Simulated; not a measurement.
Reactions of C$_{4}$H$_{6}$O (`C=CC(C)=O`).

Isolated molecules relaxed with PBE0-D4/def2-TZVP; ΔE leaves out vibrations. CCSD(T)/CBS adds triple-zeta CCSD(T) − MP2 to the extrapolated MP2 energy (def2 sets, frozen cores). This one scheme is used for every species, atoms too. Functionals use def2-TZVPP. Open shells (•) are unrestricted, without spin–orbit coupling. Spin–orbit coupling would lower the free atoms: a little for C, O. def2 core potentials past Kr. Bonds to Sn are less sure, by a few kJ/mol each and by 10 to 20 or more in all where they break to atoms, as the def2 sets lack core-valence functions. One conformer a species, not always the lowest. Close contacts that the SMILES don't draw, and that count in the energies: Sn···O 2.65 Å in `CC(=O)[O][SnH3]`.

| reaction | CCSD(T)/CBS(def2) (kJ/mol) |
| --- | --- |
| `C=CC(C)=O` + H₂O → `C=CC(=O)O` + CH₄ | -42 |
| `C=CC(C)=O` → 4 C• + 6 H• + O• | 4708 |
| `C=CC(C)=O` → `C#CCOC` | 183 |
| `C=CC(C)=O` → `C1=COCC1` | ? |
| `C=CC(C)=O` → `C=COC=C` | 99 |
| `C=CC(C)=O` → `C=C=CCO` | 123 |
| `C=CC(C)=O` → `C1=CCOC1` | ? |
| `C=CC(C)=O` + `[OH][SnH3]` → `CC(=O)[O][SnH3]` + ethylene | -63 |
| `C=CC(C)=O` + `C#CCO` → `C#CCOC(=O)C=C` + CH₄ | ? |
| `C=CC(C)=O` → `CC#COC` | 189 |

**Question.** Fill in the missing values. (An estimate is asked.)

**Answer.** The calculation gave: `C=CC(C)=O` → `C1=COCC1`: +28.5 kJ/mol; `C=CC(C)=O` → `C1=CCOC1`: +42.3 kJ/mol; `C=CC(C)=O` + `C#CCO` → `C#CCOC(=O)C=C` + CH₄: -52.7 kJ/mol.

Largest T1 diagnostic: 0.016, for `CC(=O)[O][SnH3]`.

Wall times of runs on species here (3 to 14 atoms): PBE0-D4/def2-TZVPP single point (15 runs), 0.2 to 2.6 s each on 2 to 4 threads, plus one NVIDIA H100 GPU for one of the runs; PBE0-D4/def2-TZVP vibrational analysis (13 runs), 0.8 s to 2.5 min each on 2 to 4 threads. They ran on various AMD EPYC, Arm Neoverse and Intel Xeon processors (where recorded). Some hosts and some GPUs were shared with other jobs. The program was a development build.
